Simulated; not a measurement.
Molecular dynamics of C₂H₆OSSi

input.yaml

```yaml
crystal:
  periodic: [false, false, false]
  atoms:
    - { symbol: C, position_ang: [0.479038, 0.01581, 1.882324] }
    - { symbol: C, position_ang: [0.262469, 0.325193, 0.589995] }
    - { symbol: O, position_ang: [0.660656, 1.47691, 0.033647] }
    - { symbol: Si, position_ang: [-0.809632, -1.036515, -0.745834] }
    - { symbol: S, position_ang: [-0.023969, -0.112588, -2.562153] }
    - { symbol: H, position_ang: [0.03492, -0.882389, 2.316182] }
    - { symbol: H, position_ang: [1.115386, 0.642833, 2.513929] }
    - { symbol: H, position_ang: [0.626303, 1.384601, -0.942031] }
    - { symbol: H, position_ang: [-1.175599, -0.044053, 0.384174] }
    - { symbol: H, position_ang: [0.10649, -2.157101, -0.411613] }
    - { symbol: H, position_ang: [-1.21086, 0.330099, -3.03812] }
basis:
  gaussian: { orbitals: def2-SVP }
hamiltonian:
  xc: b3lyp
md:
  timestep: 0.5
  n_steps: 200
  ensemble: nve
  temperature: 100.0
  initial_velocities: maxwell_boltzmann
  seed: 6104
```

Command:

```bash
$ dft run input.yaml --threads 2 --pin off --max-ram 3072MiB --backend cpu --events-out ev --progress --plain --runs-dir out
```

It starts at the highest image of a converged band. Of that band: Neighbouring images differ by up to 2.1 eV, so the band resolves the path poorly. A vibrational analysis at the climbing image gives one clearly imaginary mode, 1062i cm⁻¹: a first-order saddle point.

Output, in part (one step line in 3, the closing report, with atoms numbered from 0):

```
md step     0: t =     0.00 fs  T =   100.0 K  F+E_penalty+E_count = -22921.21493331 eV  E_kin = 0.116334 eV  conserved = -22921.09859931 eV  (29 SCF iters)
md step     3: t =     1.50 fs  T =    81.1 K  F+E_penalty+E_count = -22921.19250471 eV  E_kin = 0.094305 eV  conserved = -22921.09819992 eV  (32 SCF iters)
md step     6: t =     3.00 fs  T =    60.3 K  F+E_penalty+E_count = -22921.16820570 eV  E_kin = 0.070114 eV  conserved = -22921.09809164 eV  (25 SCF iters)
md step     9: t =     4.50 fs  T =    50.7 K  F+E_penalty+E_count = -22921.15728158 eV  E_kin = 0.058957 eV  conserved = -22921.09832455 eV  (34 SCF iters)
md step    12: t =     6.00 fs  T =    33.7 K  F+E_penalty+E_count = -22921.13722289 eV  E_kin = 0.039176 eV  conserved = -22921.09804666 eV  (27 SCF iters)
md step    15: t =     7.50 fs  T =    32.4 K  F+E_penalty+E_count = -22921.13576277 eV  E_kin = 0.037741 eV  conserved = -22921.09802150 eV  (26 SCF iters)
md step    18: t =     9.00 fs  T =    48.6 K  F+E_penalty+E_count = -22921.15488758 eV  E_kin = 0.056505 eV  conserved = -22921.09838238 eV  (33 SCF iters)
md step    21: t =    10.50 fs  T =    49.1 K  F+E_penalty+E_count = -22921.15540657 eV  E_kin = 0.057154 eV  conserved = -22921.09825292 eV  (32 SCF iters)
md step    24: t =    12.00 fs  T =    49.6 K  F+E_penalty+E_count = -22921.15564743 eV  E_kin = 0.057753 eV  conserved = -22921.09789440 eV  (27 SCF iters)
md step    27: t =    13.50 fs  T =    80.7 K  F+E_penalty+E_count = -22921.19214129 eV  E_kin = 0.093880 eV  conserved = -22921.09826098 eV  (31 SCF iters)
md step    30: t =    15.00 fs  T =   114.7 K  F+E_penalty+E_count = -22921.23154221 eV  E_kin = 0.133458 eV  conserved = -22921.09808426 eV  (31 SCF iters)
md step    33: t =    16.50 fs  T =   165.9 K  F+E_penalty+E_count = -22921.29085224 eV  E_kin = 0.193050 eV  conserved = -22921.09780190 eV  (31 SCF iters)
md step    36: t =    18.00 fs  T =   263.5 K  F+E_penalty+E_count = -22921.40452608 eV  E_kin = 0.306537 eV  conserved = -22921.09798956 eV  (31 SCF iters)
md step    39: t =    19.50 fs  T =   395.9 K  F+E_penalty+E_count = -22921.55848384 eV  E_kin = 0.460549 eV  conserved = -22921.09793523 eV  (30 SCF iters)
md step    42: t =    21.00 fs  T =   580.6 K  F+E_penalty+E_count = -22921.77288829 eV  E_kin = 0.675426 eV  conserved = -22921.09746213 eV  (31 SCF iters)
md step    45: t =    22.50 fs  T =   863.7 K  F+E_penalty+E_count = -22922.10281184 eV  E_kin = 1.004767 eV  conserved = -22921.09804463 eV  (31 SCF iters)
md step    48: t =    24.00 fs  T =  1202.5 K  F+E_penalty+E_count = -22922.49753353 eV  E_kin = 1.398971 eV  conserved = -22921.09856295 eV  (31 SCF iters)
md step    51: t =    25.50 fs  T =  1546.1 K  F+E_penalty+E_count = -22922.89777340 eV  E_kin = 1.798593 eV  conserved = -22921.09918050 eV  (30 SCF iters)
md step    54: t =    27.00 fs  T =  1834.5 K  F+E_penalty+E_count = -22923.23444417 eV  E_kin = 2.134134 eV  conserved = -22921.10031011 eV  (30 SCF iters)
md step    57: t =    28.50 fs  T =  1963.8 K  F+E_penalty+E_count = -22923.38540333 eV  E_kin = 2.284603 eV  conserved = -22921.10080022 eV  (30 SCF iters)
md step    60: t =    30.00 fs  T =  1898.7 K  F+E_penalty+E_count = -22923.30894063 eV  E_kin = 2.208813 eV  conserved = -22921.10012808 eV  (31 SCF iters)
md step    63: t =    31.50 fs  T =  1706.5 K  F+E_penalty+E_count = -22923.08515150 eV  E_kin = 1.985248 eV  conserved = -22921.09990338 eV  (32 SCF iters)
md step    66: t =    33.00 fs  T =  1428.4 K  F+E_penalty+E_count = -22922.76094166 eV  E_kin = 1.661684 eV  conserved = -22921.09925718 eV  (32 SCF iters)
md step    69: t =    34.50 fs  T =  1133.9 K  F+E_penalty+E_count = -22922.41760297 eV  E_kin = 1.319136 eV  conserved = -22921.09846705 eV  (32 SCF iters)
md step    72: t =    36.00 fs  T =   904.7 K  F+E_penalty+E_count = -22922.15093034 eV  E_kin = 1.052511 eV  conserved = -22921.09841954 eV  (32 SCF iters)
md step    75: t =    37.50 fs  T =   750.5 K  F+E_penalty+E_count = -22921.97153643 eV  E_kin = 0.873063 eV  conserved = -22921.09847325 eV  (33 SCF iters)
md step    78: t =    39.00 fs  T =   672.8 K  F+E_penalty+E_count = -22921.88075703 eV  E_kin = 0.782711 eV  conserved = -22921.09804597 eV  (29 SCF iters)
md step    81: t =    40.50 fs  T =   703.1 K  F+E_penalty+E_count = -22921.91665819 eV  E_kin = 0.817888 eV  conserved = -22921.09877055 eV  (32 SCF iters)
md step    84: t =    42.00 fs  T =   775.5 K  F+E_penalty+E_count = -22922.00143854 eV  E_kin = 0.902142 eV  conserved = -22921.09929612 eV  (32 SCF iters)
md step    87: t =    43.50 fs  T =   844.8 K  F+E_penalty+E_count = -22922.08138994 eV  E_kin = 0.982801 eV  conserved = -22921.09858880 eV  (32 SCF iters)
md step    90: t =    45.00 fs  T =   970.6 K  F+E_penalty+E_count = -22922.22800866 eV  E_kin = 1.129107 eV  conserved = -22921.09890144 eV  (33 SCF iters)
md step    93: t =    46.50 fs  T =  1119.6 K  F+E_penalty+E_count = -22922.40231838 eV  E_kin = 1.302493 eV  conserved = -22921.09982547 eV  (33 SCF iters)
md step    96: t =    48.00 fs  T =  1207.7 K  F+E_penalty+E_count = -22922.50438505 eV  E_kin = 1.404956 eV  conserved = -22921.09942911 eV  (29 SCF iters)
md step    99: t =    49.50 fs  T =  1265.5 K  F+E_penalty+E_count = -22922.57157758 eV  E_kin = 1.472205 eV  conserved = -22921.09937251 eV  (31 SCF iters)
md step   102: t =    51.00 fs  T =  1305.3 K  F+E_penalty+E_count = -22922.61814483 eV  E_kin = 1.518490 eV  conserved = -22921.09965463 eV  (30 SCF iters)
md step   105: t =    52.50 fs  T =  1304.8 K  F+E_penalty+E_count = -22922.61733495 eV  E_kin = 1.517948 eV  conserved = -22921.09938673 eV  (30 SCF iters)
md step   108: t =    54.00 fs  T =  1292.2 K  F+E_penalty+E_count = -22922.60238782 eV  E_kin = 1.503313 eV  conserved = -22921.09907467 eV  (31 SCF iters)
md step   111: t =    55.50 fs  T =  1307.7 K  F+E_penalty+E_count = -22922.62021061 eV  E_kin = 1.521337 eV  conserved = -22921.09887374 eV  (30 SCF iters)
md step   114: t =    57.00 fs  T =  1375.0 K  F+E_penalty+E_count = -22922.69862388 eV  E_kin = 1.599587 eV  conserved = -22921.09903691 eV  (31 SCF iters)
md step   117: t =    58.50 fs  T =  1463.2 K  F+E_penalty+E_count = -22922.80240735 eV  E_kin = 1.702167 eV  conserved = -22921.10023992 eV  (30 SCF iters)
md step   120: t =    60.00 fs  T =  1438.0 K  F+E_penalty+E_count = -22922.77361790 eV  E_kin = 1.672858 eV  conserved = -22921.10075944 eV  (30 SCF iters)
md step   123: t =    61.50 fs  T =  1238.8 K  F+E_penalty+E_count = -22922.54040663 eV  E_kin = 1.441154 eV  conserved = -22921.09925303 eV  (30 SCF iters)
md step   126: t =    63.00 fs  T =  1009.8 K  F+E_penalty+E_count = -22922.27263623 eV  E_kin = 1.174727 eV  conserved = -22921.09790892 eV  (30 SCF iters)
md step   129: t =    64.50 fs  T =   892.0 K  F+E_penalty+E_count = -22922.13571048 eV  E_kin = 1.037701 eV  conserved = -22921.09800997 eV  (30 SCF iters)
md step   132: t =    66.00 fs  T =   889.6 K  F+E_penalty+E_count = -22922.13312283 eV  E_kin = 1.034895 eV  conserved = -22921.09822823 eV  (31 SCF iters)
md step   135: t =    67.50 fs  T =   970.5 K  F+E_penalty+E_count = -22922.22786033 eV  E_kin = 1.128984 eV  conserved = -22921.09887653 eV  (29 SCF iters)
md step   138: t =    69.00 fs  T =  1056.0 K  F+E_penalty+E_count = -22922.32806157 eV  E_kin = 1.228486 eV  conserved = -22921.09957545 eV  (30 SCF iters)
md step   141: t =    70.50 fs  T =  1069.9 K  F+E_penalty+E_count = -22922.34378717 eV  E_kin = 1.244663 eV  conserved = -22921.09912441 eV  (30 SCF iters)
md step   144: t =    72.00 fs  T =  1045.5 K  F+E_penalty+E_count = -22922.31500383 eV  E_kin = 1.216243 eV  conserved = -22921.09876118 eV  (31 SCF iters)
md step   147: t =    73.50 fs  T =  1017.1 K  F+E_penalty+E_count = -22922.28219284 eV  E_kin = 1.183223 eV  conserved = -22921.09896976 eV  (31 SCF iters)
md step   150: t =    75.00 fs  T =   971.3 K  F+E_penalty+E_count = -22922.22873654 eV  E_kin = 1.129992 eV  conserved = -22921.09874417 eV  (31 SCF iters)
md step   153: t =    76.50 fs  T =   931.3 K  F+E_penalty+E_count = -22922.18194754 eV  E_kin = 1.083454 eV  conserved = -22921.09849349 eV  (30 SCF iters)
md step   156: t =    78.00 fs  T =   919.9 K  F+E_penalty+E_count = -22922.16872873 eV  E_kin = 1.070132 eV  conserved = -22921.09859694 eV  (31 SCF iters)
md step   159: t =    79.50 fs  T =   931.8 K  F+E_penalty+E_count = -22922.18210781 eV  E_kin = 1.083956 eV  conserved = -22921.09815170 eV  (31 SCF iters)
md step   162: t =    81.00 fs  T =  1005.0 K  F+E_penalty+E_count = -22922.26722086 eV  E_kin = 1.169121 eV  conserved = -22921.09809973 eV  (30 SCF iters)
md step   165: t =    82.50 fs  T =  1141.7 K  F+E_penalty+E_count = -22922.42701280 eV  E_kin = 1.328213 eV  conserved = -22921.09879975 eV  (30 SCF iters)
md step   168: t =    84.00 fs  T =  1272.7 K  F+E_penalty+E_count = -22922.57972373 eV  E_kin = 1.480607 eV  conserved = -22921.09911707 eV  (31 SCF iters)
md step   171: t =    85.50 fs  T =  1365.2 K  F+E_penalty+E_count = -22922.68705507 eV  E_kin = 1.588173 eV  conserved = -22921.09888187 eV  (31 SCF iters)
md step   174: t =    87.00 fs  T =  1431.3 K  F+E_penalty+E_count = -22922.76441211 eV  E_kin = 1.665084 eV  conserved = -22921.09932774 eV  (29 SCF iters)
md step   177: t =    88.50 fs  T =  1437.3 K  F+E_penalty+E_count = -22922.77142609 eV  E_kin = 1.672089 eV  conserved = -22921.09933707 eV  (31 SCF iters)
md step   180: t =    90.00 fs  T =  1387.3 K  F+E_penalty+E_count = -22922.71297021 eV  E_kin = 1.613848 eV  conserved = -22921.09912178 eV  (30 SCF iters)
md step   183: t =    91.50 fs  T =  1310.5 K  F+E_penalty+E_count = -22922.62382098 eV  E_kin = 1.524615 eV  conserved = -22921.09920594 eV  (30 SCF iters)
md step   186: t =    93.00 fs  T =  1214.5 K  F+E_penalty+E_count = -22922.51154737 eV  E_kin = 1.412828 eV  conserved = -22921.09871896 eV  (30 SCF iters)
md step   189: t =    94.50 fs  T =  1161.0 K  F+E_penalty+E_count = -22922.44866903 eV  E_kin = 1.350601 eV  conserved = -22921.09806835 eV  (30 SCF iters)
md step   192: t =    96.00 fs  T =  1207.6 K  F+E_penalty+E_count = -22922.50372290 eV  E_kin = 1.404792 eV  conserved = -22921.09893059 eV  (30 SCF iters)
md step   195: t =    97.50 fs  T =  1274.6 K  F+E_penalty+E_count = -22922.58220311 eV  E_kin = 1.482792 eV  conserved = -22921.09941149 eV  (30 SCF iters)
md step   198: t =    99.00 fs  T =  1297.7 K  F+E_penalty+E_count = -22922.60930747 eV  E_kin = 1.509718 eV  conserved = -22921.09958979 eV  (30 SCF iters)
md step   200: t =   100.00 fs  T =  1275.0 K  F+E_penalty+E_count = -22922.58303511 eV  E_kin = 1.483247 eV  conserved = -22921.09978796 eV  (28 SCF iters)
Total energy: -22922.58327992 eV, -842.3893980519 hartree
Atom 0 at     0.424407    -0.023696     1.765512 Å, force     0.244334    -0.321826     0.956931 eV/Å
Atom 1 at     0.282287     0.292815     0.469961 Å, force    -0.550267    -0.648743     0.696635 eV/Å
Atom 2 at     0.687089     1.521781     0.180650 Å, force     0.412561     1.841615    -2.141602 eV/Å
Atom 3 at    -0.680637    -0.919090    -0.650224 Å, force    -0.151027     1.227984     1.893082 eV/Å
Atom 4 at    -0.091278    -0.207514    -2.642522 Å, force    -0.415996    -0.496386     0.141335 eV/Å
Atom 5 at     0.302574    -1.010045     2.202464 Å, force    -0.402753    -0.215084    -0.114893 eV/Å
Atom 6 at     0.775850     0.755069     2.454823 Å, force     0.138357    -0.078327    -0.074841 eV/Å
Atom 7 at     0.794507     1.617982    -0.795909 Å, force    -0.264603    -0.093366     0.708908 eV/Å
Atom 8 at    -2.222547    -0.697421    -0.630931 Å, force     1.013747    -0.238836    -0.094043 eV/Å
Atom 9 at    -0.324233    -1.923504     0.432455 Å, force    -0.295732    -1.035892    -1.426954 eV/Å
Atom 10 at    -1.287529     0.423740    -2.459117 Å, force     0.271379     0.058861    -0.544558 eV/Å
Dipole moment:    -0.186159    -0.137226    -0.298050 e Å
```

The run went to its last step. The conserved energy stayed within 0.2 meV per atom of its start (net change -0.11 meV per atom), so the integration is sound. The system heated up, since it started high on the potential surface and ran downhill. A run of 0.1 ps of so small a system gives no equilibrium averages. The orbitals stay closed-shell, which can raise the energy where a bond breaks towards radicals; this wasn't checked here.

The step under study would form C2–H9 and break Si4–H9. These pairs go: C2–H9 1.50 → 2.91 Å, Si4–H9 1.55 → 1.56 Å. In the last frame they stand as before the step (other bonds may differ from the relaxed reactants and products). It ends as one piece, C2H6OSSi. Pairs count as bonded within 1.25 times the sum of covalent radii (0.12 Å more for H–H).

Last frame:

```xyz
11
Properties=species:S:1:pos:R:3
C 0.424 -0.024 1.766
C 0.282 0.293 0.470
O 0.687 1.522 0.181
Si -0.681 -0.919 -0.650
S -0.091 -0.207 -2.643
H 0.303 -1.010 2.203
H 0.776 0.755 2.455
H 0.794 1.618 -0.796
H -2.223 -0.697 -0.631
H -0.324 -1.923 0.432
H -1.288 0.424 -2.459
```

The run took 8.1 min on 2 threads of Arm Neoverse V2, with other jobs on the host, peak memory 0.24 GiB.
